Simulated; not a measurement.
Calculated with an electronic-structure code (gas phase, PBE0-D4/def2-TZVP geometries, no zero-point term in ΔE). CCSD(T)/CBS adds triple-zeta CCSD(T) − MP2 to the extrapolated MP2 energy (def2 sets, frozen cores). Functionals use def2-TZVPP. Each species was taken in one conformer, which may not be the lowest.

`FC[SiH2][SiH3]` + `C=COC(C)C` → `C=CO[SiH2][SiH3]` + `CC(C)CF`  (formal exchange of groups at the Si–C bond)

| level | ΔE (kcal/mol) | difference from CCSD(T)/CBS |
| --- | --- | --- |
| r2SCAN-D4 | -29.8 | 1.7 |
| PBE0-D4 | -29.2 | 2.3 |
| ωB97M-V | -30.5 | 1.0 |
| PBE | -27.6 | 3.9 |
| PBE0 | -29.4 | 2.1 |
| HF/def2-TZVPP | -34.9 | -3.4 |
| SCS-MP2/def2-TZVPP | -32.9 | -1.4 |
| CCSD(T)/def2-TZVPP | -31.4 | 0.1 |
| SCS-MP2/def2-QZVPP | -33.1 | -1.6 |
| CCSD/CBS(def2) | -32.3 | -0.8 |
| CCSD(T)/CBS | -31.5 | 0 |

Largest T1 diagnostic among the species: 0.013.

In def2-TZVPP, CCSD(T) changes the Hartree–Fock value by +3.5 kcal/mol (the triples alone add +0.8 kcal/mol) and MP2 changes it by +2.2 kcal/mol. From PBE to PBE0 (25 % exact exchange), in def2-TZVPP and without D4, ΔE moves by −1.8 kcal/mol.

CCSD(T)/CBS has its own doubt, a few kJ/mol and more with outer-core shells, so smaller differences from it don't rank the levels.

Wall times of runs on species here: PBE0-D4/def2-TZVP vibrational analysis (3 runs), 2.5 to 3.8 min each. They ran on 2 to 4 threads of AMD EPYC 7R13 or Arm Neoverse V1, plus one NVIDIA H100 GPU for one of the runs. Shared hosts and GPUs; development build.
